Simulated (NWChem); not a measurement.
System: CH6BClO; SMILES of its parts BCl.CO

Here is an NWChem input.

```
start job
memory heap 200 mb stack 900 mb global 1100 mb
geometry units angstroms
  B      0.998159    -0.265550     0.289177
  H      1.014583    -0.067509     1.490819
  H      2.075315    -0.349383    -0.265153
  Cl    -0.207595    -1.547228    -0.206454
  C     -0.798282     1.655197     0.196231
  O      0.410697     1.123501    -0.352980
  H     -0.647800     1.960544     1.242173
  H     -1.526665     0.837734     0.149651
  H     -1.132372     2.498214    -0.422657
  H      1.123847     1.776063    -0.350893
end
basis spherical
  B library 6-31g*
  H library 6-31g*
  Cl library 6-31g*
  C library 6-31g*
  O library 6-31g*
end
dft
  xc b3lyp
  iterations 150
end
driver
  maxiter 120
end
task dft optimize
task dft freq
```

The level has its own optimisation; frequencies are unscaled.

What results follow from this input? (B3LYP/6-31G* (spherical d).) Quantities: r B–H (Å); r B–Cl (Å); r B–O (Å); r C–O (Å); highest harmonic frequency (cm⁻¹); lowest (cm⁻¹); zero-point energy (kcal/mol); dipole (D).


- r B–H (Å) = 1.201
- r B–Cl (Å) = 1.843
- r B–O (Å) = 1.669
- r C–O (Å) = 1.454
- highest harmonic frequency (cm⁻¹) = 3716
- lowest (cm⁻¹) = 100
- zero-point energy (kcal/mol) = 49.2
- dipole (D) = 6.05
